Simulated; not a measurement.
Molecule: ZrF2, net charge 0, singlet state. 
Coordinates optimised at B3LYP-D3(BJ)/def2-TZVP:
```xyz
3

Zr     0.0018    -0.0064    -0.3205
F      1.5627     0.0182     0.7209
F     -1.5706     0.0104     0.7037
```
Charge 0, spin multiplicity 1.

Quantity: vertical electron affinity (to the doublet state of charge -1; a negative value means that the extra electron is unbound and the number depends on the basis; each state is the SCF solution reached for its spin; for the doublet the Hartree-Fock reference is unstable and T1 is 0.032; for the singlet the Hartree-Fock reference is unstable and T1 is 0.019), in eV. Cores are frozen in the correlated levels unless marked. UHF or UKS for open shells. Spin-orbit coupling is left out. Frozen are the shells of the preceding noble gas and the d and f shells that filled before the atom's block. Past Kr the def2 sets carry scalar-relativistic core potentials. Anions need diffuse functions: def2-D sets add few. 

| level | program | vertical electron affinity (eV) |
|---|---|---|
| SVWN5/def2-TZVPD | unnamed code | [?] |
| BHLYP/def2-TZVPD | unnamed code | [?] |
| CAM-B3LYP/def2-TZVPD | unnamed code | 1.17 |
| wB97M-V/def2-TZVPD | unnamed code | 1.02 |
| wB97X/def2-TZVPD | unnamed code | 1.09 |
| CCSD/def2-TZVPPD | unnamed code | 0.89 |

Fill in the missing entries.


- SVWN5/def2-TZVPD, vertical electron affinity (eV): 1.16
- BHLYP/def2-TZVPD, vertical electron affinity (eV): 1.18
